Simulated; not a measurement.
`C[O][Ga]([F])[GaH2]` + H₂S → `C[O][Ga]([F])[SH]` + `[GaH3]` at 600 K and 1 bar (cleavage of the Ga–Ga bond).

Isolated molecules relaxed with PBE0-D4/def2-TZVP; ΔE leaves out vibrations. CBS: MP2 limit from def2 TZ/QZ plus the TZ coupled-cluster correction, frozen cores. This one scheme is used for every species. For Ga outer-core shells are correlated without core-valence functions, which leaves a few kJ/mol of doubt a bond. Scalar relativity is left out up to krypton. One conformer a species, not always the lowest.

```csv
species,CCSD(T)/CBS energy (Eh),H − E (kJ/mol),S (J/(mol·K))
`C[O][Ga]([F])[GaH2]`,-4063.95844,219.9,511.0
H₂S,-398.97279,60.8,230.9
`C[O][Ga]([F])[SH]`,-2537.23701,202.3,467.6
`[GaH3]`,-1925.70545,74.9,253.2
```

H − E and S are ideal-gas, rigid-rotor, harmonic terms from PBE0-D4/def2-TZVP, for one conformer and one mirror image of each species. 1 Eh = 2625.50 kJ/mol, R = 8.31446 J/(mol·K).

Q: By hand: ΔE, ΔH, ΔS and ΔG.

A: ΔE = (-2537.23701) + (-1925.70545) − (-4063.95844) − (-398.97279) = -0.01123 Eh = -29.5 kJ/mol. Δ(H − E) = 202.3 + 74.9 − 219.9 − 60.8 = -3.5, so ΔH = -33.0 kJ/mol. ΔS = 467.6 + 253.2 − 511.0 − 230.9 = -21.1 J/(mol·K). ΔG = -33.0 − 600 × (-21.1)/1000 = -20.3 kJ/mol.

Q: By hand: the equilibrium constant, and the temperature at which ΔG would vanish if ΔH and ΔS stayed fixed.

A: log₁₀ K = −ΔG/(RT ln 10) = 1.8. ΔG = 0 at ΔH/ΔS = 1564 K.

TΔS isn't small against ΔH here. A doubt of 5 kJ/mol in ΔE shifts log₁₀ K by 0.4 here. Other conformers and mirror images would add mixing entropy, several J/(mol·K) or more a flexible species. Modes under 60 cm⁻¹, often nearly free rotors, make the harmonic entropy too high. These are equilibria of isolated gas molecules and say nothing of rates. Largest T1 diagnostic: 0.015 (customary marks: 0.02 for closed shells, 0.045 for open ones).

Wall times of runs on species here (3 to 10 atoms): PBE0-D4/def2-TZVP relaxation (4 runs), 0.6 to 49 s each on 2 threads, plus one NVIDIA H100 GPU for 2 of the runs; PBE0-D4/def2-TZVP vibrational analysis (4 runs), 2.9 to 83 s each on 2 threads, plus one NVIDIA H100 GPU for 2 of the runs. The processor was AMD EPYC 7R13 (where recorded). Some hosts and some GPUs were shared, and the program was a development build.
